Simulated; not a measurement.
`CB[Se]C` + HCl → `C[Se]BCl` + CH₄ at 400 K and 1 bar (ligand exchange at a B–C bond).

Isolated molecules relaxed with PBE0-D4/def2-TZVP; ΔE leaves out vibrations. CBS: MP2 limit from def2 TZ/QZ plus the TZ coupled-cluster correction, frozen cores. This one scheme is used for every species. For Se outer-core shells are correlated without core-valence functions, which leaves a few kJ/mol of doubt a bond. Scalar relativity is left out up to krypton. Each species was taken in one conformer, which may not be the lowest.

```
   species  CCSD(T)/CBS energy (Eh)  H − E (kJ/mol)  S (J/(mol·K))
 `CB[Se]C`              -2505.84508           259.9          373.7
       HCl               -460.38127            29.6          195.4
`C[Se]BCl`              -2925.79549           163.9          364.2
       CH₄                -40.46206           131.3          197.2
```

H − E and S are ideal-gas, rigid-rotor, harmonic terms from PBE0-D4/def2-TZVP, for one conformer and one mirror image of each species. 1 Eh = 2625.50 kJ/mol, R = 8.31446 J/(mol·K).

Problem. By hand: ΔE, ΔH, ΔS and ΔG.

Solution. ΔE = (-2925.79549) + (-40.46206) − (-2505.84508) − (-460.38127) = -0.03120 Eh = -81.9 kJ/mol. Δ(H − E) = 163.9 + 131.3 − 259.9 − 29.6 = 5.7, so ΔH = -76.2 kJ/mol. ΔS = 364.2 + 197.2 − 373.7 − 195.4 = -7.7 J/(mol·K). ΔG = -76.2 − 400 × (-7.7)/1000 = -73.1 kJ/mol.

Problem. By hand: the equilibrium constant, and the temperature at which ΔG would vanish if ΔH and ΔS stayed fixed.

Solution. log₁₀ K = −ΔG/(RT ln 10) = 9.5. ΔG = 0 at ΔH/ΔS = 9896 K, far beyond where these terms or the molecules hold.

The number of gas molecules stays the same, so ΔS is small and ΔH decides. A doubt of 5 kJ/mol in ΔE shifts log₁₀ K by 0.7 here. Other conformers and mirror images would add mixing entropy, several J/(mol·K) or more a flexible species. These are equilibria of isolated gas molecules and say nothing of rates. Largest T1 diagnostic: 0.012 (customary marks: 0.02 for closed shells, 0.045 for open ones).

Wall-clock times of runs on species here (2 to 11 atoms): PBE0-D4/def2-TZVP relaxation (4 runs), 0.65 to 76 s each; PBE0-D4/def2-TZVP vibrational analysis (4 runs), 1.5 s to 2 min each. They ran on 2 to 4 threads of Arm Neoverse V1 or Intel Xeon Platinum 8375C (where recorded). Some hosts were shared, so the times are rough. The program was a development build.
